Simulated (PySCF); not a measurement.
C₂H₅BS₂Si.
SMILES: `S1[SiH2]C(SB1)=C`

Method used: PBE0-D3(BJ)/def2-SVP geometry optimisation, gas phase in PySCF 2.14.0.

Take the most abundant isotopes and a rigid rotor. 

Q: Give the principal moments of inertia and the rotational constants in GHz.

A: Ia = 177.09, Ib = 272.03, Ic = 442.50 u·Å²; 505379 MHz·u·Å²/I gives 2854, 1858 and 1142 MHz, that is A = 2.8539, B = 1.8578, C = 1.1421 GHz.

Q: Classify the top.

A: An asymmetric top; Ray's κ = -0.164.

Q: What does the inertial defect say?

A: Not planar: Δ = Ic − Ia − Ib = -6.62 u·Å². For a rigid frame Δ = −2 Σ m c², so Σ m c² = 3.31 u·Å² lies off the ab plane: 3.01 from hydrogen and 0.31 from heavier atoms. The atom farthest from that plane is 1.33 Å away.

Q: List the rotational levels J(Ka,Kc) to J = 5 (cm⁻¹).

A: Above 0(0,0):
J = 1: 1(0,1) 0.1001, 1(1,1) 0.1333, 1(1,0) 0.1572
J = 2: 2(0,2) 0.2912, 2(1,2) 0.3096, 2(1,1) 0.3812, 2(2,1) 0.4808, 2(2,0) 0.4899
J = 3: 3(0,3) 0.5615, 3(1,3) 0.5691, 3(1,2) 0.7100, 3(2,2) 0.7810, 3(2,1) 0.8200, 3(3,1) 1.0117, 3(3,0) 1.0140
J = 4: 4(0,4) 0.9059, 4(1,4) 0.9085, 4(1,3) 1.1325, 4(2,3) 1.1740, 4(2,2) 1.2683, 4(3,2) 1.4251, 4(3,1) 1.4398, 4(4,1) 1.7305, 4(4,0) 1.7310
J = 5: 5(0,5) 1.3248, 5(1,5) 1.3256, 5(1,4) 1.6352, 5(2,4) 1.6546, 5(2,3) 1.8266, 5(3,3) 1.9399, 5(3,2) 1.9884, 5(4,2) 2.2506, 5(4,1) 2.2547, 5(5,1) 2.6390, 5(5,0) 2.6391

Q: Predict some low-J microwave lines.

A: The dipole components are |μa| = 1.39 D, |μb| = 1.54 D, |μc| = 0.00 D. The squared components, which scale the intensities, stand as 0.81 : 1.00 : 0.00 (a : b : c). Some of the stronger lines:

| type | branch | J(Ka,Kc) | MHz | lower level (cm⁻¹) |
| --- | --- | --- | --- | --- |
| b | Q | 1(1,0) ← 1(0,1) | 1712 | 0.100 |
| b | R | 2(0,2) ← 1(1,1) | 4733 | 0.133 |
| b | Q | 3(2,2) ← 3(1,3) | 6355 | 0.569 |
| a | Q | 4(1,3) ← 4(1,4) | 6717 | 0.908 |
| a | R | 3(1,3) ← 2(1,2) | 7780 | 0.310 |
| b | Q | 4(2,3) ← 4(1,4) | 7962 | 0.908 |
| a | R | 3(2,2) ← 2(2,1) | 9000 | 0.481 |
| b | Q | 4(4,1) ← 4(3,2) | 9155 | 1.425 |
| a | R | 4(0,4) ← 3(0,3) | 10325 | 0.561 |
| b | R | 4(1,4) ← 3(0,3) | 10403 | 0.561 |
| a | R | 4(1,3) ← 3(1,2) | 12667 | 0.710 |
| b | R | 4(4,0) ← 3(3,1) | 21563 | 1.012 |

Whether it is a minimum is left open (no frequencies). These are rigid-rotor constants of the computed structure; measured ground-state constants (B0) also hold zero-point vibration. Quadrupole hyperfine structure (11B) is left out.

The PBE0-D3(BJ)/def2-SVP geometry optimisation behind this (11 atoms in its input) took 39 s on one thread of Arm Neoverse V1, with a peak memory of 0.52 GiB. The host was shared with other jobs.
